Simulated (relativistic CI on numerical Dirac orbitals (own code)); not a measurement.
Inner-shell lines of Cn⁸⁴⁺

Computed by Dirac-Coulomb-Breit CI, KLI orbitals optimised for each configuration, model QED (radiative potential, 1s self-energy scaled to tabulated hydrogen-like ionisation energies up to Z = 110 and extrapolated), unscaled Slater integrals (own radial code, finite nucleus).

Configurations in the expansion (outside the closed core 1s2 2s2 3s2 3p6 3d10): 2p6, 2p5 4s, 2p5 4d. Levels of other configurations are missing.

The table holds the strongest lines. The upper levels have an inner-shell vacancy. Auger decay, open to those above the ionisation limit, is not computed, and radiative decays to configurations outside the model are missing too. Absolute energies can be off by a few tenths of a per cent, so close lines can change order. LS names give the leading component, which can be well under half, for lower levels too. Brackets number the levels in order of energy.

```
 E (eV)              Upper         Lower   A (s⁻¹)  gA (s⁻¹)
25338.9   2p5 4s 1P°_1 [3]  2p6 1S_0 [1]  3.61e+14  1.08e+15
26812.5   2p5 4d 3P°_1 [6]  2p6 1S_0 [1]  3.03e+14  9.09e+14
27011.1  2p5 4d 1P°_1 [11]  2p6 1S_0 [1]  4.08e+15  1.22e+16
36106.1  2p5 4s 3P°_1 [12]  2p6 1S_0 [1]  1.02e+14  3.07e+14
37592.7  2p5 4d 3D°_1 [15]  2p6 1S_0 [1]  3.30e+15  9.90e+15
```

The run behind this needed 0.15 s on one thread (processor not recorded).
